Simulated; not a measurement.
The numbers below are computed, except where a source is named.
Th LXV, configuration [Ar] 3d8.

Code: a radial shooting solver on a logarithmic mesh with Libxc functionals. Model: Dirac Kohn-Sham, BLYP, spin-unpolarised, spherical densities, finite nucleus; open shells fill j = l - 1/2 first; Fermi nuclear charge, rms radius 5.7848 fm.

Energy parts (eV):
part                       energy
total                  -616510.42
kinetic                 762831.35
electron-nucleus      -1458404.01
Hartree                  87142.56
exchange-correlation     -8080.31

Orbitals (lengths in bohr, moments of r in powers of bohr):
orbital  occ.  eigenvalue (eV)  <1/r>
1s1/2       2        -114011.6  117.8
2s1/2       2        -24546.31  29.77
2p1/2       2        -23854.63  29.73
2p3/2       4        -20394.32  22.30
3s1/2       2        -9006.390  11.20
3p1/2       2        -8707.339  11.12
3p3/2       4        -7858.307  9.148
3d3/2       4        -7404.891  9.019
3d5/2       4        -7225.272  8.613
4s1/2       0        -4576.143  5.537
4p1/2       0        -4444.945  5.475
4p3/2       0        -4139.985  4.749

The highest occupied level is 3d5/2 at -7225.3 eV. The electron density at the nucleus is 5.172e+06 e/bohr^3. For comparison, the ionisation energy in NIST's Atomic Spectra Database is 7299 eV (theoretical). In exact Kohn-Sham theory the highest level is minus the ionisation energy, but local and semilocal functionals leave it too shallow, through self-interaction and a potential that decays too fast; potentials with the right tail come closer.

Beside tabulated values, note that spin-unpolarised runs miss the spin-polarisation part of the exchange energy of open shells.

Time and hardware: the run behind this took 0.08 s of wall time on one thread (processor not recorded).
